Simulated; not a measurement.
Reactions of `[CH3][In]([CH3])[SH]`.

Calculated with an electronic-structure code (gas phase, PBE0-D4/def2-TZVP geometries, no zero-point term in ΔE). CCSD(T)/CBS is the MP2 limit (def2-TZVPP, def2-QZVPP) plus CCSD(T) − MP2 in def2-TZVPP, frozen cores. This one scheme is used for every species, atoms too. For atomizations the MP2-based limit and the directly extrapolated one differ by several kJ/mol either way, and by 10 to 25 for some Ge, Se and Sn compounds, so smaller differences from it don't rank the levels. Functionals use def2-TZVPP. No spin–orbit coupling; open shells (•) take unrestricted orbitals. Spin–orbit coupling would lower the free atoms: a little for C, S; strongly for In. def2 core potentials past Kr. For Hf, In outer-core shells are correlated without core-valence functions, so the limit isn't a true one: a few kJ/mol of doubt a bond, and 10 to 20 or more in all where bonds break to atoms. Each species was taken in one conformer, which may not be the lowest.

```csv
reaction,HF/CBS(def2) (kJ/mol),PBE0-D4 (kJ/mol),CCSD(T)/CBS(def2) (kJ/mol)
`[CH3][In]([CH3])[SH]` + `C[NH][Hf]([F])([F])[F]` → `C[N](C)[Hf]([F])([F])[F]` + `[CH3][InH][SH]`,46,47,54
`[CH3][In]([CH3])[SH]` + NH₃ → `[CH3][In]([NH2])[SH]` + CH₄,-39,-29,-34
`[CH3][In]([CH3])[SH]` + H–F → `[CH3][In]([F])[SH]` + CH₄,-116,-94,-93
`[CH3][In]([CH3])[SH]` + NH₃ → `[CH3][In]([CH3])[NH2]` + H₂S,93,95,86
`[CH3][In]([CH3])[SH]` + H₂ → `[CH3][InH][CH3]` + H₂S,73,91,96
`[CH3][In]([CH3])[SH]` + H–F → `[CH3][In]([CH3])[F]` + H₂S,7,22,19
`[CH3][In]([CH3])[SH]` + `F[SiH](Cl)S[SiH2]Cl` → `C[Si@@H](Cl)S[Si@@H](F)Cl` + `[CH3][InH][SH]`,-33,-37,-29
`[CH3][In]([CH3])[SH]` → 2 C• + 7 H• + In• + S•,2706,3643,3658
`[CH3][In]([CH3])[SH]` + `C#C` → `C#[C][In]([CH3])[CH3]` + H₂S,67,74,70
`[CH3][In]([CH3])[SH]` → `[CH2]` (triplet) + `[CH3][InH][SH]`,306,456,465
```

Largest T1 diagnostic: 0.015, for `C[NH][Hf]([F])([F])[F]`.

Wall times of runs on species here (2 to 13 atoms): PBE0-D4/def2-TZVPP single point (19 runs), 0.05 to 4.9 s each on 2 to 4 threads, plus one NVIDIA H100 GPU for 3 of the runs; PBE0-D4/def2-TZVP vibrational analysis (17 runs), 0.15 s to 3.6 min each on 2 to 4 threads, plus one NVIDIA H100 GPU for one of the runs. They ran on various AMD EPYC, Arm Neoverse and Intel Xeon processors (where recorded). Some hosts and some GPUs were shared, so the times are rough. The program was a development build.
